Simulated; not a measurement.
A set of 12 reactions (group exchange), with CCSD(T)/CBS values in kJ/mol:

| reaction | ΔE |
| --- | --- |
| `[SiH3][SiH]1BC1` + `[OH][AlH][OH]` → `[OH][Al]([OH])[SiH3]` + `B1C[SiH2]1` | 3.6 |
| `C#CCBCC` + CH₄ → `CBCC` + `C#CC` | 5.5 |
| `N[SiH]([SiH3])[SiH3]` + CH₄ → `C[SiH]([SiH3])[SiH3]` + NH₃ | 41.8 |
| `C[S][Al]([F])[Cl]` + `C[SiH2]C(C)S` → `C[SiH2][Al]([F])[Cl]` + `CSC(C)S` | 129.7 |
| `[GeH3][SiH2][GeH3]` + `[CH3][AlH2]` → `[CH3][AlH][GeH3]` + `[SiH3][GeH3]` | -8.7 |
| `[BH]` + `C/C(=C/F)CO` → `[B]F` + `C=C(C)CO` | -371.3 |
| `C=C([SiH3])[O][AlH][F]` + `CC=C=N` → `CC([SiH3])=C=N` + `C=C[O][AlH][F]` | -26.6 |
| `CCB(C)F` + `N#CO[SiH3]` → `CB(F)[SiH3]` + `CCOC#N` | 185.1 |
| `N[Si](F)(F)[SiH3]` + `CCCO` → `OCCC[SiH3]` + `N[SiH](F)F` | -2.8 |
| `C=[CH][AlH][NH2]` + `O[SiH3]` → `[NH2][AlH][SiH2]O` + `C=C` | 13.7 |
| `Cl[CH2][GeH3]` + `C1=C[SiH2]1` → `ClCC1=C[SiH2]1` + GeH₄ | 3.8 |
| `[OH][In]([F])[Br]` + `CCN` → `[OH][InH][Br]` + `CC(N)F` | 76.2 |

Isolated molecules relaxed with PBE0-D4/def2-TZVP; ΔE leaves out vibrations. CCSD(T)/CBS is the MP2 limit (def2-TZVPP, def2-QZVPP) plus CCSD(T) − MP2 in def2-TZVPP, frozen cores. This one scheme is used for every species. Functionals use def2-TZVPP. B3LYP here is the variant with VWN-RPA as its local correlation; programs differ in this. def2 core potentials past Kr. For Br, Ge, In outer-core shells are correlated without core-valence functions, which leaves a few kJ/mol of doubt a bond. Scalar relativity is left out up to krypton. Each species was taken in one conformer, which may not be the lowest.

Q: Give the mean, mean absolute and largest difference (level minus CCSD(T)/CBS, kJ/mol) for: PBE-D4, PBE0-D4, ωB97X-V, PBE, B3LYP, MP2/def2-TZVPP, SCS-MP2/def2-TZVPP, CCSD/def2-TZVPP, CCSD(T)/def2-TZVPP, HF/def2-QZVPP, MP2/def2-QZVPP, SCS-MP2/def2-QZVPP, HF/CBS(def2), MP2/CBS(def2). (Best estimate.)

A: Computed: 
```csv
level,mean,mean absolute,largest
PBE-D4,-5.2,8.4,-24.0
PBE0-D4,-4.0,5.9,-13.7
ωB97X-V,-1.9,3.7,-11.8
PBE,-5.9,9.1,-23.9
B3LYP,-2.7,5.3,9.7
MP2/def2-TZVPP,0.4,5.9,-15.3
SCS-MP2/def2-TZVPP,0.6,3.8,8.8
CCSD/def2-TZVPP,-0.5,2.2,-8.2
CCSD(T)/def2-TZVPP,-1.0,1.7,-7.3
HF/def2-QZVPP,0.9,6.9,-12.5
MP2/def2-QZVPP,1.0,6.5,-17.4
SCS-MP2/def2-QZVPP,1.3,4.4,9.3
HF/CBS(def2),1.0,6.8,-12.5
MP2/CBS(def2),1.3,6.6,-17.9
```

The largest T1 diagnostic in the set is 0.016, for `[B]F` (customary mark 0.02).

CCSD(T)/CBS is a level of theory with its own doubt, and the functionals carry their triple-zeta basis error, so these figures describe this set and don't rank the functionals.

Wall-clock times of runs on species here (2 to 15 atoms): PBE-D4/def2-TZVPP single point (47 runs), 0.3 to 16 s each on 2 to 4 threads, plus one NVIDIA H100 GPU for one of the runs; wB97X-V/def2-TZVPP single point (47 runs), 0.46 to 31 s each on 2 to 4 threads, plus one NVIDIA H100 GPU for one of the runs; MP2/def2-QZVPP single point (37 runs), 4.3 to 96 s each on 2 to 4 threads, plus one NVIDIA H100 GPU for one of the runs; PBE0-D4/def2-TZVP vibrational analysis (39 runs), 1.6 s to 3.7 min each on 2 to 4 threads. They ran on various AMD EPYC, Arm Neoverse and Intel Xeon processors (where recorded). Some hosts and some GPUs were shared, so the times are rough. The program was a development build.
